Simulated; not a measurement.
Reactions of `[AlH3]`.

Gas-phase electronic energies from the program, PBE0-D4/def2-TZVP geometries. CCSD(T)/CBS is the MP2 limit (def2-TZVPP, def2-QZVPP) plus CCSD(T) − MP2 in def2-TZVPP, frozen cores. Small cases extrapolate CCSD(T) itself. DFT in def2-TZVPP. No spin–orbit coupling; open shells (•) take unrestricted orbitals. Spin–orbit coupling would lower the free atoms: a little for Al. One conformer a species, not always the lowest.

```tsv
reaction	r2SCAN-D4 (kcal/mol)	ωB97X-V (kcal/mol)	PBE-D4 (kcal/mol)	ωB97M-V (kcal/mol)
`[AlH3]` → Al• + 3 H•	211.9	215.3	204.3	213.8
`[AlH3]` + `[CH3][Al]([SiH3])[SiH3]` → `[CH3][Al]([AlH2])[SiH3]` + SiH₄	0.5	0.6	0.1	1.4
`[AlH3]` + `FCOCS` → `[AlH2][CH2]OCS` + H–F	-8.7	-6.9	-10.1	-8.5
`[AlH3]` + `CC1(F)C=C1` → `C[C]1([AlH2])C=C1` + H–F	-2.9	-1.7	-4.6	-3.6
`[AlH3]` + `C#C[SiH2]C(=O)O` → `C#C[SiH2][AlH2]` + `O=CO`	-5.7	-4.9	-7.4	-3.5
```

Question: Give the CCSD(T)/CBS values in the same order. (An estimate is asked.)

Answer: the program gave: 214.1, 0.1, -11.3, -7.5, -4.9 kcal/mol.

Largest T1 diagnostic: 0.018, for Al•.

Extrapolated directly: `[AlH3]` → Al• + 3 H•.

Wall-clock times of runs on species here: PBE0-D4/def2-TZVP vibrational analysis (9 runs), 1.2 s to 4.1 min each. They ran on 2 to 4 threads of various AMD EPYC, Arm Neoverse and Intel Xeon processors (where recorded), plus one NVIDIA H100 GPU for one of the runs. Some shared hosts and GPUs; development build.
